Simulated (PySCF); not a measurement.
## Eu(CH3)3 at several levels of theory

Computed with PySCF 2.14.0 (density fitting, no spin-orbit coupling) at the geometry relaxed with PBE0:

```xyz
13
Eu(CH3)3 (singlet in the valence; each metal's 4f electrons, 6 of them, lie in its core potential, out of spins and levels)
Eu    0.0000    0.0000    0.8633
C     2.2204   -0.0021   -0.0348
H     2.2802    0.7057   -0.8846
H     3.0107    0.3077    0.6780
H     2.5197   -0.9930   -0.4274
C    -1.1084    1.9240   -0.0348
H    -1.7513    1.6219   -0.8846
H    -1.7718    2.4535    0.6780
H    -0.3999    2.6786   -0.4274
C    -1.1120   -1.9219   -0.0348
H    -0.5290   -2.3276   -0.8846
H    -1.2389   -2.7612    0.6780
H    -2.1198   -1.6857   -0.4274
```

```json
{"level": "PBE0", "basis": "Eu lcecp-1-SVP with ECP52, C def2-SVP, H def2-SVP", "state": "singlet", "HOMO (eV)": "-6.15", "gap (eV)": "4.54", "charge on Eu1 (e)": "1.09", "population of f-type functions on Eu1 (polarisation alone where 4f lies in the core)": "0.04", "dipole about the centre of mass (D)": "4.53", "largest force component (eV/Å)": "0.01"}
{"level": "PBE", "basis": "the same", "state": "singlet", "HOMO (eV)": "-4.93", "gap (eV)": "2.71", "charge on Eu1 (e)": "0.90", "population of f-type functions on Eu1 (polarisation alone where 4f lies in the core)": "0.03", "dipole about the centre of mass (D)": "4.05", "largest force component (eV/Å)": "0.24"}
```

In the lcecp rows the 4f levels are missing from HOMO and gap, and the state counts the valence alone.

Charges are Mulliken's, which hang on the basis. The relaxation used the grid (50, 194), these runs (75, 302) or, all-electron (x2c bases, spin-free X2C Hamiltonian), (99, 590).

Question: What does BP86 with Eu lcecp-1-SVP with ECP52, C def2-SVP, H def2-SVP give here?

Answer: state singlet, HOMO (eV) -5.02, gap (eV) 2.83, charge on Eu1 (e) 0.91, population of f-type functions on Eu1 (polarisation alone where 4f lies in the core) 0.03, dipole about the centre of mass (D) 4.08, largest force component (eV/Å) 0.28. Time: 14 s on 2 threads of Arm Neoverse V2 (shared host), from an already converged density.

In the first row's basis the gap widens with exact exchange: 2.7 to 2.8 eV for PBE, BP86 (none); 4.5 eV for PBE0 (a fixed share).

No frequency check is given that shows the relaxed geometry to be a minimum, and it was reached by following one of several unstable modes of a saddle point. An lcecp potential fixes the number of 4f electrons, so in runs with it no electron can move into or out of that shell.
